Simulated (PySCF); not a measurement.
Identify the unknown among the candidates.

All candidates are C8H14O.

| technique | computed result |
| --- | --- |
| Rotational structure | rotational constants A, B, C: 3.200, 1.293, 1.239 GHz [GFN2-xTB] |
| NMR, other nuclei | isotropic shieldings of nuclei other than C and H, by class: 312 (1 O) ppm [GIAO PBE0/pcSseg-1] |
| 1H NMR | chemical shifts (computed TMS as zero) by class: 3.97 (1 H), 3.78 (1 H), 2.12 (1 H), 2.08 (1 H), 1.63 (1 H), 1.62 (1 H), 1.60 (1 H), 1.35 (1 H), 1.21 (1 H), 1.15 (1 H), 1.14 (1 H), 1.14 (1 H), 0.99 (1 H), 0.27 (1 H) ppm [GIAO PBE0/pcSseg-1] |
| Dipole | 1.56 D [PBE0/pcSseg-1] |
| 13C NMR | chemical shifts (computed TMS as zero) by class: 70.8 (1 C), 47.1 (1 C), 45.3 (1 C), 39.7 (1 C), 39.1 (1 C), 34.9 (1 C), 33.5 (1 C), 31.8 (1 C) ppm [GIAO PBE0/pcSseg-1] |

Gas-phase values; electronic properties from PySCF, density fitting. Levels stand in brackets. Isolated species at its GFN2-xTB geometry (one conformer only). NMR values are class means; diastereotopic atoms form classes of their own.

Question: Which candidate is it?
A. `C=COC(=C)C(C)(C)C`
B. `OC[C@@H]1C[C@H]2CC[C@@H]1C2`
C. `CC[C@@H]1CC=C(CO)C1`
D. `CCC1CCC(=O)CC1`
E. `O[C@@H]1CCCC2(CC2)C1`

Answer: B. It is `OC[C@@H]1C[C@H]2CC[C@@H]1C2`. Numbering: `[OH:1][CH2:2][C@@H:3]1[CH2:4][C@H:5]2[CH2:6][CH2:7][C@@H:8]1[CH2:9]2`. Its formula, C8H14O, gives 2 degrees of unsaturation: 2 rings and 0 π bonds in the structure found. 8 carbons fall into 8 classes; from least to most shielded: carbinol carbon (C–OH) [C2] (70.8 ppm), sp3 CH carbon [C3] (47.1 ppm), sp3 carbon at a ring junction [C8] (45.3 ppm), sp3 carbon at a ring junction [C5] (39.7 ppm), ring CH2 carbon [C9] (39.1 ppm), ring CH2 carbon [C4] (34.9 ppm), ring CH2 carbon [C7] (33.5 ppm), ring CH2 carbon [C6] (31.8 ppm). Hydrogen classes from least to most shielded: 1 H on a carbinol carbon (C–OH), C2 (3.97 ppm), 1 H on a carbinol carbon (C–OH), C2 (3.78 ppm), 1 H on an sp3 carbon at a ring junction, C5 (2.12 ppm), 1 H on an sp3 carbon at a ring junction, C8 (2.08 ppm), 1 H on a ring CH2 carbon, C9 (1.63 ppm), 1 H on a ring CH2 carbon, C6 (1.62 ppm), 1 H on a ring CH2 carbon, C7 (1.60 ppm), 1 H on a ring CH2 carbon, C4 (1.35 ppm), 1 H on an sp3 CH carbon, C3 (1.21 ppm), 1 H on a ring CH2 carbon, C6 (1.15 ppm), 1 H on a ring CH2 carbon, C4 (1.14 ppm), 1 H on a ring CH2 carbon, C7 (1.14 ppm); 2 more classes are left out. The other shieldings belong to: 312 ppm, alcohol oxygen [O1]. The optimised geometry has point group C1 and is an asymmetric top.

The others, at the same levels:
- `C=COC(=C)C(C)(C)C` fails: it has 6 carbon classes against 8; its computed 13C shifts are 179.7 (1 C), 155.5 (1 C), 98.5 (1 C), 87.7 (1 C), 39.0 (1 C), 29.6 (3 C) ppm, 1H shifts are 6.69 (1 H), 4.95 (1 H), 4.58 (1 H), 4.37 (1 H), 4.23 (1 H), 1.17 (9 H) ppm and rotational constant A is 2.868 GHz (against 3.200 GHz).
- `O[C@@H]1CCCC2(CC2)C1` fails: its computed 13C shifts are 74.3 (1 C), 50.7 (1 C), 41.6 (1 C), 38.8 (1 C), 27.7 (1 C), 20.4 (1 C), 14.7 (1 C), 13.7 (1 C) ppm, 1H shifts are 3.60 (1 H), 2.26 (1 H), 1.74 (1 H), 1.61 (1 H), 1.52 (1 H), 1.36 (1 H), 1.26 (1 H), 0.84 (1 H), 0.69 (1 H), 0.33 (1 H), 0.29 (1 H), 0.24 (1 H), 0.23 (1 H), -0.11 (1 H) ppm and rotational constant A is 2.602 GHz (against 3.200 GHz).
- `CCC1CCC(=O)CC1` fails: it has 6 carbon classes against 8; its computed 13C shifts are 214.4 (1 C), 44.7 (2 C), 43.2 (1 C), 37.7 (2 C), 33.4 (1 C), 14.7 (1 C) ppm, 1H shifts are 2.32 (2 H), 2.30 (2 H), 2.11 (2 H), 1.29 (2 H), 1.27 (1 H), 1.22 (2 H), 1.09 (3 H) ppm and rotational constant A is 3.698 GHz (against 3.200 GHz).
- `CC[C@@H]1CC=C(CO)C1` fails: its computed 13C shifts are 154.2 (1 C), 127.5 (1 C), 68.3 (1 C), 44.9 (1 C), 44.4 (1 C), 42.7 (1 C), 34.4 (1 C), 16.2 (1 C) ppm, 1H shifts are 5.67 (1 H), 4.53 (1 H), 4.45 (1 H), 2.63 (1 H), 2.28 (1 H), 2.23 (1 H), 2.19 (1 H), 1.89 (1 H), 1.75 (1 H), 1.19 (1 H), 1.01 (3 H), 0.38 (1 H) ppm and rotational constant A is 4.000 GHz (against 3.200 GHz).

Each candidate is one conformer, not necessarily the lowest. The conformers computed, where there is a choice (atom-mapped SMILES and torsion angles):
- `[CH2:1]=[CH:2][O:3][C:4](=[CH2:5])[C:6]([CH3:7])([CH3:8])[CH3:9]`: C1–C2–O3–C4 164°, C2–O3–C4–C5 -26°, O3–C4–C6–C7 61°

The conformers of `OC[C@@H]1C[C@H]2CC[C@@H]1C2`, `O[C@@H]1CCCC2(CC2)C1`, `CCC1CCC(=O)CC1` and `CC[C@@H]1CC=C(CO)C1` aren't listed.

Run times: 5 timed runs behind this (PBE0/pcSseg-1 NMR shielding; inputs of 23 atoms) took 42 s to 2.3 min of wall time each (median 48 s), on one thread of various Arm Neoverse and Intel Xeon processors (where recorded). Some hosts were shared, so the times are rough.
